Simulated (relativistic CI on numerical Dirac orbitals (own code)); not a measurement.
# What each ingredient does to the levels of Fr+

Base calculation: Dirac-Coulomb-Breit CI, KLI orbitals optimised for each configuration, model QED (radiative potential, 1s self-energy scaled to tabulated hydrogen-like ionisation energies), valence Slater integrals scaled by 0.85, P86 correlation energy added to each configuration.

Configuration list (outside the closed core [Xe] 4f14 5d10): 6s2.6p6, 6s2.6p5.6d, 6s2.6p5.7s, 6s2.6p5.7p, 6s2.6p5.8s, 6s2.6p5.7d, 6s2.6p5.5f, 6s2.6p5.8p, 6s2.6p5.6f, 6s2.6p5.8d, 6s2.6p5.5g, 6s2.6p5.7f, 6s.6p6.6d, 6s2.6p5.8f. Double excitations out of closed p, d and f shells are left out; levels of such configurations are missing from the list, as are those of other unlisted configurations, and high levels can miss mixing partners.

Variants: (1) self-excluded LDA correlation estimate; (2) Slater integrals left unscaled; (3) Breit term removed; (4) non-relativistic limit. Shifts of the energy above 6s2.6p6 1S_0, in cm⁻¹, for the lowest level and the first level of each name with at least 55 % of one term (blank where a level changes its place among those of its configuration and J or its character, or is not in the variant):

| Level | Base | Δ(1) | Δ(2) | Δ(3) | Δ(4) |
| --- | --- | --- | --- | --- | --- |
| 6s2.6p6 1S_0 | 0.0 | 0.0 | 0.0 | 0.0 | 0.0 |
| 6s2.6p5.7s 3P°_2 | 89710.4 | +727.5 | -473.4 | +22.1 | +18607.4 |
| 6s2.6p5.7s 1P°_1 | 91808.5 | +702.7 | -242.0 | +28.6 |  |
| 6s2.6p5.6d 3P°_0 | 96762.0 | +259.0 | -1290.9 | +54.6 | +2316.1 |
| 6s2.6p5.6d 3P°_1 | 99458.2 | +307.6 | -578.4 | +66.6 | -380.1 |
| 6s2.6p5.6d 3F°_4 | 101141.6 | +248.0 | -567.5 | +103.6 | +2364.4 |
| 6s2.6p5.6d 3P°_2 | 102479.3 | +280.3 | -232.4 | +97.4 | -3401.2 |
| 6s2.6p5.6d 3F°_3 | 102914.4 | +245.8 | -199.2 | +70.6 | +591.7 |
| 6s2.6p5.6d 3D°_3 | 106471.0 | +249.0 | +374.0 | +114.5 |  |
| 6s2.6p5.7p 3S_1 | 109665.6 | +1902.8 | -319.1 | -24.4 | +10673.9 |
| 6s2.6p5.7p 3D_3 | 113679.1 | +1902.3 | -136.4 | +21.1 | +9600.2 |
| 6s2.6p5.7p 1P_1 | 114227.7 | +1902.7 | +55.1 | +17.4 |  |
| 6s2.6p5.7p 3P_2 | 115278.6 | +1902.4 | +153.0 | +24.4 |  |
| 6s2.6p5.7p 1S_0 | 117646.3 | +1908.9 | +618.4 | +47.9 |  |
| 6s2.6p5.8s 3P°_2 | 130356.2 | +2625.4 | -97.6 | +36.4 | +12263.4 |
| 6s2.6p5.7s 3P°_0 | 131429.6 | +777.6 | -52.7 | +556.7 | -23111.8 |
| 6s2.6p5.7d 3P°_0 | 134432.1 | +2790.4 | -189.5 | +65.1 | +9286.7 |
| 6s2.6p5.7d 3P°_1 | 134689.0 | +2721.1 | -70.4 | +75.7 | +9029.8 |
| 6s2.6p5.7d 3F°_3 | 135356.9 | +2763.9 | -8.7 | +54.0 | +8723.5 |
| 6s2.6p5.7d 3F°_4 | 135376.0 | +2822.3 | -157.1 | +54.5 | +8704.4 |
| 6s2.6p5.7d 3D°_3 | 136660.2 | +2821.6 | +70.3 | +47.6 |  |
| 6s2.6p5.5f 3D_1 | 137173.0 | +2314.9 | -379.4 | +65.5 | +2467.3 |

Correlation outside the listed configurations is missing or only estimated: errors of thousands of cm⁻¹ between configurations and terms are usual at this charge. Rates and lifetimes follow the computed energies and can be off by large factors. The fine structure of a lone outer electron comes out too small, for d and f at times inverted, and misplaced configurations move strength between like terms.

Ionisation energy from the two ground configurations alone: base 20.99 eV; self-excluded LDA correlation estimate 21.14 eV. The NIST ASD value (semi-empirical) is 22.4 eV. The gap of more than 2 % comes from missing correlation, or from a tabulated value that is itself an estimate.

LS names give the leading component of a level, which can be under half, so a name can repeat, a term be missing and a line seem to break the LS rules.

Cost: 5 timed runs behind this took 2.8 to 9.4 s of wall time each (median 3.6 s), on one thread of Arm Neoverse N1. The hosts were shared with other jobs.
